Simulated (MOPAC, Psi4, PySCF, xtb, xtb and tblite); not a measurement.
Internal rotation in 2-phenylpyridine, SMILES c1ccc(-c2ccccn2)cc1 (C₁₁H₉N). Scanned: dihedral C3–C4–C5–N10; all other coordinates were relaxed at GFN2-xTB. Points at φ and −φ are mirror images.

Geometry of the scan point at -140° (Å):
```
21

C      3.4336    -0.3867     0.0824
C      2.8505     0.8522     0.2901
C      1.4754     0.9907     0.2427
C      0.6676    -0.1129    -0.0168
C     -0.7978     0.0077    -0.0514
C     -1.4268     1.1160    -0.6222
C     -2.8082     1.1792    -0.6097
C     -3.5215     0.1429    -0.0266
C     -2.8056    -0.9177     0.5079
N     -1.4889    -0.9881     0.4981
C      1.2602    -1.3594    -0.2012
C      2.6349    -1.4926    -0.1600
H      4.5082    -0.4908     0.1167
H      3.4701     1.7133     0.4951
H      1.0255     1.9563     0.4234
H     -0.8407     1.8973    -1.0817
H     -3.3225     2.0226    -1.0490
H     -4.5997     0.1556     0.0081
H     -3.3108    -1.7559     0.9715
H      0.6256    -2.2138    -0.3796
H      3.0872    -2.4616    -0.3135
```

Levels: GFN2-xTB (xtb and tblite); PBE0/def2-SVP // GFN2-xTB (Psi4); PBE0-D3(BJ)/def2-SVP // GFN2-xTB (Psi4); PBE/def2-SVP // GFN2-xTB (Psi4); PBE-D3(BJ)/def2-SVP // GFN2-xTB (Psi4); AM1, restricted, heats of formation // GFN2-xTB (MOPAC); PM6, restricted, heats of formation // GFN2-xTB (MOPAC); GFN1-xTB // GFN2-xTB (xtb); RKS-B3LYP/6-31G* = restricted B3LYP/6-31G*, spherical d, density fitting // GFN2-xTB run with PySCF; RHF/6-31G* = restricted Hartree-Fock/6-31G*, spherical d, density fitting // GFN2-xTB (PySCF); RKS-B3LYP/6-311+G** = PySCF 2.14.0 with restricted B3LYP/6-311+G**, spherical d, density fitting // GFN2-xTB; RKS-LDA (SVWN5)/6-31G* = restricted LDA (SVWN5)/6-31G*, spherical d, density fitting // GFN2-xTB (PySCF).

Least-squares fit of E(φ) = a0 + Σ (a_n cos nφ + b_n sin nφ), n = 1 to 4, to the 18 scan points, in kJ/mol above the lowest point of each profile (levels whose profile four harmonics don't fit are not listed):

```json
[
 {"method": "GFN2-xTB", "a0": "4.03", "a1": "0.00", "b1": "0.00", "a2": "-5.45", "b2": "0.00", "a3": "0.01", "b3": "0.00", "a4": "2.22", "b4": "0.00", "rms of fit": "0.20"},
 {"method": "PBE0/def2-SVP", "a0": "8.56", "a1": "0.05", "b1": "0.00", "a2": "-11.19", "b2": "0.00", "a3": "-0.04", "b3": "0.00", "a4": "2.51", "b4": "0.00", "rms of fit": "0.07"},
 {"method": "PBE0-D3(BJ)/def2-SVP", "a0": "8.63", "a1": "0.05", "b1": "0.00", "a2": "-11.32", "b2": "0.00", "a3": "-0.03", "b3": "0.00", "a4": "2.56", "b4": "0.00", "rms of fit": "0.07"},
 {"method": "PBE/def2-SVP", "a0": "9.74", "a1": "0.07", "b1": "0.00", "a2": "-12.16", "b2": "0.00", "a3": "-0.05", "b3": "0.00", "a4": "2.39", "b4": "0.00", "rms of fit": "0.03"},
 {"method": "PBE-D3(BJ)/def2-SVP", "a0": "9.90", "a1": "0.06", "b1": "0.00", "a2": "-12.39", "b2": "0.00", "a3": "-0.04", "b3": "0.00", "a4": "2.46", "b4": "0.00", "rms of fit": "0.04"},
 {"method": "AM1", "a0": "2.83", "a1": "-0.10", "b1": "0.00", "a2": "2.28", "b2": "0.00", "a3": "0.10", "b3": "0.00", "a4": "3.08", "b4": "0.00", "rms of fit": "0.39"},
 {"method": "PM6", "a0": "1.43", "a1": "-0.04", "b1": "0.00", "a2": "0.92", "b2": "0.00", "a3": "0.04", "b3": "0.00", "a4": "1.49", "b4": "0.00", "rms of fit": "0.20"},
 {"method": "GFN1-xTB", "a0": "5.69", "a1": "0.03", "b1": "0.00", "a2": "-7.56", "b2": "0.00", "a3": "-0.02", "b3": "0.00", "a4": "1.73", "b4": "0.00", "rms of fit": "0.18"},
 {"method": "RKS-B3LYP/6-31G*", "a0": "7.37", "a1": "0.03", "b1": "0.00", "a2": "-9.96", "b2": "0.00", "a3": "0.00", "b3": "0.00", "a4": "2.84", "b4": "0.00", "rms of fit": "0.17"},
 {"method": "RHF/6-31G*", "a0": "4.30", "a1": "-0.02", "b1": "0.00", "a2": "-5.90", "b2": "0.00", "a3": "0.02", "b3": "0.00", "a4": "3.24", "b4": "0.00", "rms of fit": "0.28"},
 {"method": "RKS-B3LYP/6-311+G**", "a0": "5.50", "a1": "0.01", "b1": "0.00", "a2": "-7.47", "b2": "0.00", "a3": "0.00", "b3": "0.00", "a4": "2.80", "b4": "0.00", "rms of fit": "0.20"},
 {"method": "RKS-LDA (SVWN5)/6-31G*", "a0": "12.12", "a1": "0.06", "b1": "0.00", "a2": "-15.21", "b2": "0.00", "a3": "-0.01", "b3": "0.00", "a4": "2.91", "b4": "0.00", "rms of fit": "0.10"}
]
```
